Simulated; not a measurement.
A geometry optimisation was started from the structure below. [CF2]+, start shape: linear.

```xyz
3

C      0.0000     0.0000     0.0000
F      0.0000     0.0000     1.3784
F      0.0000     0.0000    -1.3784
```
Charge +1, spin multiplicity 2.

Calculation: PBE-D3(BJ)/def2-TZVP, unrestricted.

After 7 energy evaluations the energy has fallen by 16.1 kcal/mol and the intended bonds are there, in a shape that is linear. The end point (D∞h): first-order saddle, 1694i cm⁻¹. The lowest imaginary mode moves mainly C1. The symmetry of the start probably held the run here.
Pushed off the saddle, the structure relaxes by a further 58.8 kcal/mol and now the bonds are those of the previous point, in a shape that is bent, 125° (now against before: sorted bond angles differing by up to 55°). The end point (C2v): minimum.

Final geometry:
```xyz
3

C      0.0000     0.4061     0.0000
F      0.0000    -0.1663     1.0894
F      0.0000    -0.1663    -1.0894
```

At the end point <S²> = 0.75. At the first point: This linear structure has bending modes that are not degenerate, as happens for one component of a Π or Δ state; one real determinant describes such a state only in part. At the first point: The multiplicity was held at 2; other spin states were not compared, and one may lie lower. Bonds are judged by distance (1.2 times the sum of covalent radii, 1.32 for bridging hydrogen, 1.5 where pieces are held stiffly; atoms across a flat four-ring of two O, N, S or halogen bridges, and doubly bridged s-block atoms, are not joined).
